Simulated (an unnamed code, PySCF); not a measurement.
Energy difference R1 + R2 → P1, each structure at its B3LYP-D3(BJ)/def2-TZVP stationary point, reached from a drawn start (curvature not checked).
R1: H2O (SMILES O), charge 0, multiplicity 1.
R2, CH2O3 (SMILES O=C(O)O) (charge 0, multiplicity 1):
```tsv
atom	x (Å)	y (Å)	z (Å)
O	1.1083	-0.6205	0.0439
C	-0.0040	0.1222	-0.0110
O	-0.0428	1.3192	-0.1187
O	-1.0658	-0.6884	0.0739
H	1.8546	-0.0084	-0.0195
H	-1.8503	-0.1241	0.0315
```
P1, CH4O4 (SMILES O.O=C(O)O) (charge 0, multiplicity 1):
```xyz
9

O      1.10552    -0.27755    -0.37456
C      0.13191     0.25965    -1.12888
O      0.29449     1.02910    -2.03371
O     -1.04470    -0.21408    -0.69850
H      1.94428     0.08748    -0.69044
H     -1.72923     0.18663    -1.25281
O     -0.14649    -0.24329     2.42899
H     -1.01475    -0.42324     2.05416
H      0.45887    -0.40470     1.69584
```

P less R. No zero-point or thermal terms. One arrangement of each flexible species, with no search for the lowest. No counterpoise correction.

Programs: the unnamed code with Gaussian orbitals; PySCF for the D3/D4 terms. No computed number here is a measurement.

Task: One of these levels gives -2.10 kcal/mol for the reaction energy. Which one is it?
A. BHLYP-D4/def2-TZVPPD
B. SVWN5/def2-TZVPPD
C. PBE/def2-TZVPPD
D. HF/aug-cc-pVTZ

Result: C, PBE/def2-TZVPPD. The others give -1.06 (HF/aug-cc-pVTZ), -4.67 (SVWN5/def2-TZVPPD), -2.97 (BHLYP-D4/def2-TZVPPD)
